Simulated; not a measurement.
Program: an electronic-structure code. Geometries: PBE0-D4/def2-TZVP. ΔE: electronic, gas phase. CCSD(T)/CBS adds triple-zeta CCSD(T) − MP2 to the extrapolated MP2 energy (def2 sets, frozen cores). Functionals use def2-TZVPP. B3LYP here is the variant with VWN-RPA as its local correlation; programs differ in this. For Ga outer-core shells are correlated without core-valence functions, which leaves a few kJ/mol of doubt a bond. Scalar relativity is left out up to krypton. Each species was taken in one conformer, which may not be the lowest.

`CC1(O)NCS1` + `C[O][GaH][OH]` → `C[O][GaH][O]C` + `OC1NCS1`  (substitution at a C–C bond)

(1) Is it downhill or uphill in electronic energy at CCSD(T)/CBS, and by how much? (Estimate.)

(2) What do these levels give: r2SCAN-D4, B3LYP-D4, ωB97M-V, PBE, r2SCAN, PBE0, B3LYP, HF/def2-TZVPP, CCSD(T)/def2-TZVPP, MP2/def2-QZVPP, SCS-MP2/def2-QZVPP, HF/CBS(def2)? (Estimate.)

Largest T1 diagnostic among the species: 0.015.

Answers

(1) Computed: Uphill: ΔE = +25.5 kcal/mol.

(2) The program gave: r2SCAN-D4 24.4, B3LYP-D4 22.4, ωB97M-V 24.7, PBE 22.3, r2SCAN 24.2, PBE0 23.2, B3LYP 21.1, HF/def2-TZVPP 20.6, CCSD(T)/def2-TZVPP 24.9, MP2/def2-QZVPP 27.3, SCS-MP2/def2-QZVPP 25.3, HF/CBS(def2) 20.5 kcal/mol.

From PBE to PBE0 (25 % exact exchange), in def2-TZVPP and without D4, ΔE moves by +0.9 kcal/mol. The D4 term adds +1.4 kcal/mol with B3LYP and +0.7 kcal/mol with PBE0; it sums over pairs of atoms, weighted by their polarisabilities, and B3LYP, whose exchange is more repulsive, gets the larger term. In def2-TZVPP, CCSD(T) changes the Hartree–Fock value by +4.2 kcal/mol (the triples alone add +0.6 kcal/mol) and MP2 changes it by +6.4 kcal/mol.

Wall times of runs on species here (9 to 13 atoms): PBE0-D4/def2-TZVPP single point (4 runs), 1.8 to 3.8 s each on 2 to 4 threads, plus one NVIDIA H100 GPU for one of the runs; PBE0-D4/def2-TZVP vibrational analysis (3 runs), 2 to 3.3 min each on 2 to 4 threads, plus one NVIDIA H100 GPU for one of the runs. They ran on various AMD EPYC and Arm Neoverse processors. The hosts and some GPUs were shared, and the program was a development build.
